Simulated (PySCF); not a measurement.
Z-matrix (Å, degrees):
```
Hf
C 1 2.2009
H 2 1.1062 1 112.58
H 2 1.1066 3 107.24 1 -123.60
H 2 1.1074 3 107.26 4 -114.89
C 1 2.2009 2 105.47 3 -176.83
H 6 1.1062 1 112.58 2 71.27
H 6 1.1067 7 107.22 1 -123.69
H 6 1.1076 7 107.24 8 -114.84
C 1 2.2010 2 105.49 3 71.85
H 10 1.1062 1 112.60 2 -177.47
H 10 1.1067 11 107.21 1 -123.62
H 10 1.1074 11 107.25 12 -114.85
Br 1 2.5334 2 113.23 3 -52.50
```
Charge 0, multiplicity 1.

Problem. What HOMO, charge on the central atom (Mulliken) and total energy does TPSSh-D3(BJ)/def2-TZVP // r2SCAN-D4/def2-SVP run with PySCF give?

Solution. 
```
Item                                           Value
-------------------------------------  -------------
HOMO                                        -7.09 eV
charge on the central atom (Mulliken)         1.32 e
total energy                           -2741.9759 Ha
```
